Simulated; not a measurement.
## Energy profile

The step: CH₇NOSn ([CH3][O][SnH2][NH2]) → SnNH₃ ([NH][SnH2]) + CH₄O ([CH3][OH]) (still joined by a long Sn–O bond); bonds formed: O2–H5; bonds broken: N4–H5; bonds weakened to dative contacts: Sn1–O2 (atoms numbered as in the saddle structure below).

| atom | x (Å) | y (Å) | z (Å) |
| --- | --- | --- | --- |
| Sn1 | -0.3441 | -0.3245 | 1.5624 |
| O2 | 0.0155 | 0.7006 | -0.3962 |
| C3 | -0.3566 | 0.2228 | -1.6798 |
| N4 | 1.5559 | -0.4912 | 1.1835 |
| H5 | 0.9653 | 0.3522 | -0.0577 |
| H6 | -1.4182 | -1.5119 | 0.9602 |
| H7 | -1.1762 | 0.7540 | 2.6053 |
| H8 | -0.2573 | -0.8652 | -1.7481 |
| H9 | 0.2745 | 0.6888 | -2.4397 |
| H10 | -1.3942 | 0.4993 | -1.8682 |
| H11 | 2.1354 | -0.0248 | 1.8786 |

Electronic energies by CCSD(T) at an estimated basis limit (MP2 extrapolated from triple and quadruple zeta, plus CCSD(T) − MP2 in triple zeta), on PBE0-D4/def2-TZVP structures; CH7NOSn, singlet; no counterpoise correction. Basis: def2-TZVPP and def2-QZVPP; cores frozen in the correlated methods. Filled d shells of the heavier atoms are correlated. Core potentials replace the inner electrons of the atoms past krypton. The def2 sets are not built for correlating such inner shells, so the correlated values are less sure here. Extrapolation: Hartree–Fock as exp(−7.88 √X), correlation as X^−2.97.

Problem. Give the profile in eV, counted from the start structure. (Judge from chemistry; the value comes from the calculation.)

Solution. Computed:
```csv
point,eV
start structure,0.000
saddle,2.111
end structure,2.047
"separated: SnNH3 (linked as [NH][SnH2]; Sn1, N4, H6, H7, H11; singlet) + CH4O (linked as [CH3][OH]; O2, C3, H5, H8, H9, H10; singlet)",2.615
```

No T1 diagnostic of these runs exceeds 0.025. The restricted Hartree–Fock reference is unstable towards an unrestricted one at one or more of these structures.

For scale, one of the runs: CCSD(T)/def2-TZVPP, 241 basis functions, launched by `dft run in.yaml --threads 8 --pin off --events-out ev --progress --plain --max-ram 19148MiB`. The run took 54 s on 8 CPU threads of an Intel Xeon Platinum 8488C (shared host), with 5.4 GiB of host memory at its peak.
